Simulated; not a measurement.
The numbers below are computed, except where a source is named.
Cm46+, configuration [Kr] 4d10 4f4 (the NIST ground configuration).

Code: a radial shooting solver on a logarithmic mesh with Libxc functionals. Model: scalar-relativistic Kohn-Sham, exchange-only LDA, spin-polarised, spherical densities, point nucleus; open shells are filled with parallel spins first (spin-orbit coupling, left out, can overturn this in heavy ions).

Energy parts (eV):
total: -812487.82
kinetic: 982899.26
electron-nucleus: -1972904.12
Hartree: 188498.65
exchange: -10981.61

Orbitals (lengths in bohr, moments of r in powers of bohr; r(max) is where P^2 peaks):
orbital  occ.  eigenvalue (eV)      <r^2>    r(max)      <r>
1s up       1        -130929.7  0.0002311  0.007493  0.01278
1s down     1        -130929.8  0.0002311  0.007493  0.01278
2s up       1        -26536.67   0.003434   0.04514  0.05365
2s down     1        -26536.22   0.003433   0.04514  0.05365
2p up       3        -22053.54   0.003149   0.03910  0.05065
2p down     3        -22053.12   0.003149   0.03910  0.05065
3s up       1        -8281.172    0.02182    0.1280   0.1380
3s down     1        -8273.709    0.02180    0.1279   0.1379
3p up       3        -7046.037    0.02374    0.1318   0.1430
3p down     3        -7038.082    0.02371    0.1317   0.1429
3d up       5        -6060.148    0.01976    0.1078   0.1302
3d down     5        -6053.825    0.01972    0.1078   0.1301
4s up       1        -3480.278    0.09197    0.2776   0.2858
4s down     1        -3470.031    0.09212    0.2777   0.2860
4p up       3        -3049.806     0.1050    0.2959   0.3045
4p down     3        -3040.358     0.1052    0.2960   0.3048
4d up       5        -2664.092     0.1075    0.2935   0.3065
4d down     5        -2654.700     0.1078    0.2937   0.3069
4f up       4        -2301.371    0.09198    0.2434   0.2846
4f down     0        -2290.249    0.09236    0.2436   0.2851

The highest occupied level is 4f up at -2301.4 eV. Spin moment in Bohr magnetons: 4. The density falls to 0.001 e/bohr^3 at r = 0.90 bohr. For comparison, the ionisation energy in NIST's Atomic Spectra Database is 2320 eV (theoretical). In exact Kohn-Sham theory the highest level is minus the ionisation energy, but local and semilocal functionals leave it too shallow, through self-interaction and a potential that decays too fast; potentials with the right tail come closer.

Timing: the calculation behind this took 0.29 s of wall time on one thread (processor not recorded).
